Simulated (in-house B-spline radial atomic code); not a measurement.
**Solving the quasi-particle equation for 5d of Rn8+**

Configuration [Xe] 4f14 5d10, start Hartree-Fock; correlation leaves out the 6 deepest shells. Computed with an all-electron radial atomic-structure program (B-spline basis): all electrons, scalar-relativistic (spin-free one-electron X2C), finite nucleus, each spin shell either full or empty, empty states to l = 9 with an (l + 1/2)⁻⁴ tail; G0W0 by contour deformation at full frequency.

At the mean-field level ε = -157.003 eV the matrix elements are Σx = -51.683 eV, v_xc = -51.683 eV and Σc(ε) = -0.656 eV, and the slope of the correlation self-energy is dΣc/dω = -0.0211. The quasi-particle energy solves E = ε + Σx − v_xc + Σc(E).

What does the linearised equation give?

Z = 1/(1 − dΣc/dω) = 1/1.0211 = 0.9793. The first-order shift is Σx − v_xc + Σc(ε) = -51.683 − (-51.683) + (-0.656) = -0.656 eV, so E ≈ ε + Z × shift = -157.003 + 0.9793 × (-0.656) = -157.645 eV.

How does that compare with the full solution and with static screening?

Solving the equation at full frequency dependence gives E = -157.646 eV, where Σc = -0.643 eV and the weight is 0.979; the linearised value is off by 0 meV. Leaving Z out would give -157.659 eV. Static COHSEX puts -3.507 eV in place of Σc and gives -160.510 eV, 2.86 eV deeper.

The calculation behind this took 3 s of wall time on one thread of Arm Neoverse V1. The host was shared with other jobs, which can slow a run.
